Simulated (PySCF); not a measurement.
# AlMe2(mmp): computed shieldings and shifts

AlMe2(mmp), C7H17AlO2, point group C1.

Bonds: Al1-C2, Al1-C6, Al1-O10, Al1-O15, O10-C11, C11-C12, C11-C13, C11-C14, C14-O15, O15-C16. C2 carries H3, H4, H5; C6 carries H7, H8, H9; C12 carries H17, H18, H19; C13 carries H20, H21, H22; C14 carries H23, H24; C16 carries H25, H26, H27.

GIAO calculations in PySCF 2.14.0 with density-fitted response routines on the PBE0-D3(BJ)/def2-SVP structure: isolated species, non-relativistic, equivalent atoms averaged; basis pcSseg-1 (pcSseg-2 on Al).

**Question.** Give the isotropic shieldings (ppm) with B3LYP, PBE, PBE0.

**Answer.** 
```tsv
atoms	environment	B3LYP	PBE	PBE0
Al1	aluminium bonded to 2 C, 2 O	387.3	378.1	394.8
O10	oxygen bonded to C, Al	234.6	223.0	240.2
O15	oxygen bonded to 2 C, Al	300.2	292.0	306.8
C14	carbon bonded to C, O, 2 H	91.2	91.0	98.2
C11	carbon bonded to 3 C, O	107.7	106.8	114.8
C16	carbon bonded to O, 3 H	120.4	120.5	126.3
C12/C13	carbon bonded to C, 3 H	148.5	149.4	154.3
C2/C6	carbon bonded to Al, 3 H	192.2	193.1	196.8
H25/H26/H27	hydrogen on a carbon bonded to O	27.87	27.65	27.78
H23/H24	hydrogen on a carbon bonded to C, O	28.17	27.89	28.08
H17/H18/H19/H20/H21/H22	hydrogen on a carbon bonded to C	30.18	29.96	30.07
H3/H4/H5/H7/H8/H9	hydrogen on a carbon bonded to Al	32.20	32.01	32.07
HOMO–LUMO gap (eV)	–	6.89	5.23	7.43
```

**Question.** And the chemical shifts, against references computed in the same way?

**Answer.** 
```
                  atoms  nucleus, reference  B3LYP    PBE   PBE0
                    Al1  ²⁷Al, [Al(H2O)6]3+  183.9  182.7  181.4
                    O10            ¹⁷O, H2O   99.5  111.7   94.4
                    O15            ¹⁷O, H2O   33.9   42.7   27.8
                    C14            ¹³C, TMS   88.0   89.1   86.3
                    C11            ¹³C, TMS   71.5   73.2   69.6
                    C16            ¹³C, TMS   58.8   59.5   58.1
                C12/C13            ¹³C, TMS   30.8   30.6   30.1
                  C2/C6            ¹³C, TMS  -12.9  -13.0  -12.4
            H25/H26/H27             ¹H, TMS   3.51   3.55   3.49
                H23/H24             ¹H, TMS   3.21   3.31   3.18
H17/H18/H19/H20/H21/H22             ¹H, TMS   1.21   1.23   1.19
      H3/H4/H5/H7/H8/H9             ¹H, TMS  -0.82  -0.81  -0.80
```

**Question.** Which part of the shielding of Al1 depends on the functional?

**Answer.** Diamagnetic: B3LYP 800, PBE 801, PBE0 800 ppm; paramagnetic: B3LYP -413, PBE -423, PBE0 -405 ppm. The diamagnetic part, set mainly by inner electrons, hardly moves; the paramagnetic part goes with low-lying magnetically allowed excitations and carries the spread.

Experimental scales use liquid or dissolved standards, which lie at an offset from isolated H2O (liquid H2O: subtract about 36 ppm).

Wall times with 27 atoms in the input: B3LYP/pcSseg-1 Al:pcSseg-2 NMR shielding, 53 s; PBE0/pcSseg-1 Al:pcSseg-2 NMR shielding, 70 s; PBE/pcSseg-1 Al:pcSseg-2 NMR shielding, 78 s. They ran on 2 threads of Intel Xeon Platinum 8259CL. This isn't a like-for-like benchmark. The hosts were shared with other jobs, which can slow a run.
